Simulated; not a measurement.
PBE exchange is replaced step by step with exact exchange (0 % is PBE, 25 % PBE0; no dispersion term), basis def2-SVP. System: C13H30Si13, a nanocrystal cut from zinc blende SiC (hydrogen-capped). Total charge 0; singlet. Geometry: PBE-D4/def2-SVP.

Geometry of the singlet:

Cartesian coordinates in Å:
```
Si -1.1894 -0.1470 -2.0557
Si 0.5040 2.4691 -2.0981
Si -2.5609 2.5949 -1.4722
Si -2.1665 0.5264 0.8312
Si -0.4762 3.1447 0.7978
Si 1.8601 -0.2828 -2.6856
Si 0.1481 -2.9040 -2.6465
Si -0.8115 -2.2237 0.2441
Si 2.2390 -2.3654 -0.3790
Si 0.8738 0.3867 0.2055
Si -0.0979 1.0668 3.0992
Si 1.2611 -1.6914 2.5101
Si -1.8058 -1.5574 3.1262
C -1.2035 1.7122 -2.4606
C 0.1579 -1.0505 -3.0505
C 1.8300 1.5647 -3.1048
C -0.8370 -0.3705 -0.1969
C 0.8316 2.2383 -0.2407
C -2.1612 2.3723 0.3688
C -1.7816 0.2862 2.6792
C -0.1154 2.9054 2.6424
C 2.1910 -0.5202 -0.8297
C 0.5281 -3.0858 -0.7967
C -0.4536 -2.4092 2.1039
C 2.5819 -2.5690 1.4732
C 1.2107 0.1554 2.0662
H -2.5387 -0.7413 -2.3862
H 0.4960 3.9409 -2.4416
H -3.9135 2.0066 -1.7928
H -2.6027 4.0615 -1.8285
H -3.5231 -0.0628 0.5219
H -0.4827 4.6154 0.4500
H 2.9246 -0.9884 -3.4937
H -1.1976 -3.5066 -2.9696
H 1.1849 -3.6286 -3.4710
H -2.1581 -2.8334 -0.0695
H 3.3030 -3.0672 -1.1910
H 0.1945 0.8931 4.5717
H 1.5516 -1.8600 3.9836
H -3.1562 -2.1568 2.8172
H -1.5476 -1.7452 4.6019
H -1.4231 1.8271 -3.5469
H -0.0685 -0.9216 -4.1338
H 1.6333 1.6997 -4.1910
H 2.8269 2.0114 -2.8958
H 1.8319 2.6695 -0.0027
H -2.9513 2.8804 0.9680
H -2.5735 0.8048 3.2668
H -0.8844 3.4347 3.2466
H 0.8674 3.3619 2.8929
H 3.1829 -0.0722 -0.5879
H 0.5226 -4.1694 -0.5374
H -0.4542 -3.4961 2.3488
H 2.6056 -3.6500 1.7335
H 3.5844 -2.1530 1.7155
H 2.2088 0.5992 2.2900
```

Single mean-field runs in def2-SVP are fitted with def2-universal-jkfit.

```json
{"exact exchange (%)": "0", "HOMO (eV)": "-6.14", "LUMO (eV)": "-1.07", "gap (eV)": "5.07"}
{"exact exchange (%)": "5", "HOMO (eV)": "-6.37", "LUMO (eV)": "-0.92", "gap (eV)": "5.45"}
{"exact exchange (%)": "10", "HOMO (eV)": "-6.59", "LUMO (eV)": "-0.77", "gap (eV)": "5.83"}
{"exact exchange (%)": "15", "HOMO (eV)": "-6.83", "LUMO (eV)": "-0.61", "gap (eV)": "6.21"}
{"exact exchange (%)": "25", "HOMO (eV)": "-7.29", "LUMO (eV)": "-0.31", "gap (eV)": "6.98"}
{"exact exchange (%)": "50", "HOMO (eV)": "-8.48", "LUMO (eV)": "0.46", "gap (eV)": "8.94"}
```

(1) Fit a straight line to the column «gap (eV)» against the share of exact exchange and predict its value at 35 %.

Answers

(1) With x = exact exchange (%) and y = gap (eV): mean x = 17.5, mean y = 6.413; Σ(x − x̄)(y − ȳ) = 126.8, Σ(x − x̄)² = 1638; slope b = 0.07741, intercept a = ȳ − b·x̄ = 5.058. The residuals of the fitted rows reach 0.01. At x = 35 the line gives 5.058 + (0.07741 × 35) = 7.77; the run gave 7.76, 0.01 less than the line.

Time and hardware: 7 timed runs behind this (inputs of 56 atoms) took 9 to 14 s of wall time each (median 12 s), on one NVIDIA H100 GPU, with 2 threads of AMD EPYC 7R13. Among them: PBE-D4/def2-SVP single point, 14 s. Launch command: `dft run in.yaml --threads 2 --pin off --events-out ev --progress --plain --max-ram 32768MiB --backend cuda --devices 0, --max-vram 18GiB`. The hosts and some GPUs were shared with other jobs. The program was a development build.
